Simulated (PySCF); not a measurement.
## Spin-rotation constants: `C[C@]1(C(=O)O)C[C@@H](F)C1`, C₆H₉FO₂

Geometry:
| atom | x (Å) | y (Å) | z (Å) |
| --- | --- | --- | --- |
| C1 | -0.832 | 1.481 | -0.268 |
| C2 | -0.234 | 0.130 | 0.104 |
| C3 | -1.303 | -0.741 | 0.728 |
| O4 | -1.309 | -1.132 | 1.863 |
| O5 | -2.271 | -1.044 | -0.145 |
| C6 | 1.075 | 0.206 | 0.915 |
| C7 | 1.853 | -0.254 | -0.322 |
| F8 | 2.654 | -1.351 | -0.121 |
| C9 | 0.538 | -0.556 | -1.049 |
| H10 | -0.072 | 2.110 | -0.725 |
| H11 | -1.650 | 1.346 | -0.973 |
| H12 | -1.212 | 1.982 | 0.620 |
| H13 | -2.941 | -1.605 | 0.276 |
| H14 | 1.105 | -0.527 | 1.718 |
| H15 | 1.336 | 1.185 | 1.307 |
| H16 | 2.485 | 0.505 | -0.791 |
| H17 | 0.353 | -1.625 | -1.119 |
| H18 | 0.416 | -0.103 | -2.030 |

Method: GIAO B97-2/pcSseg-1 magnetisability, rotational g tensor and spin-rotation constants, non-relativistic, gas phase in PySCF 2.14.0. Geometry: GFN2-xTB.

(1) Give the nuclear spin-rotation constants along the inertial axes (H = +C I·J) beside the isotropic shieldings.

Answers

(1) Rotational constants 2.6331, 1.1562, 1.0464 GHz. A star marks the isotopologue with that one atom substituted, in its own axes.
| atom | isotope | Caa (kHz) | Cbb (kHz) | Ccc (kHz) | mean (kHz) | σ (ppm) |
| --- | --- | --- | --- | --- | --- | --- |
| F8 | 19F | 1.536 | 0.941 | 0.503 | 0.993 | 363.1 |
| H10 | 1H | -0.100 | -0.049 | -0.128 | -0.092 | 30.6 |
| H11 | 1H | -0.159 | -0.102 | -0.044 | -0.102 | 30.0 |
| H12 | 1H | -0.206 | -0.129 | -0.010 | -0.115 | 30.5 |
| H13 | 1H | -0.036 | -0.050 | -0.117 | -0.067 | 25.9 |
| H14 | 1H | -0.275 | 0.041 | -0.098 | -0.111 | 28.5 |
| H15 | 1H | -0.291 | -0.084 | 0.000 | -0.125 | 29.6 |
| H16 | 1H | -0.059 | -0.017 | -0.099 | -0.058 | 26.8 |
| H17 | 1H | -0.284 | -0.028 | -0.049 | -0.120 | 29.2 |
| H18 | 1H | -0.306 | -0.001 | -0.066 | -0.124 | 29.4 |
| C1 | 13C* | 0.424 | 0.169 | 0.170 | 0.254 | 158.6 |
| C2 | 13C* | 0.479 | 0.188 | 0.173 | 0.280 | 150.3 |
| C3 | 13C* | 1.143 | 0.361 | 0.428 | 0.644 | 7.2 |
| O4 | 17O* | -0.965 | -0.485 | -0.426 | -0.625 | -89.7 |
| O5 | 17O* | -0.539 | -0.308 | -0.166 | -0.338 | 138.9 |
| C6 | 13C* | 0.404 | 0.207 | 0.207 | 0.273 | 145.9 |
| C7 | 13C* | 0.752 | 0.206 | 0.272 | 0.410 | 102.2 |

For the geometry as given, no vibrational averaging.

The PySCF run behind this (18 atoms in its input) took 72 s on one thread of Arm Neoverse N1, with a peak memory of 0.81 GiB. The host was shared with other jobs, which can slow a run.
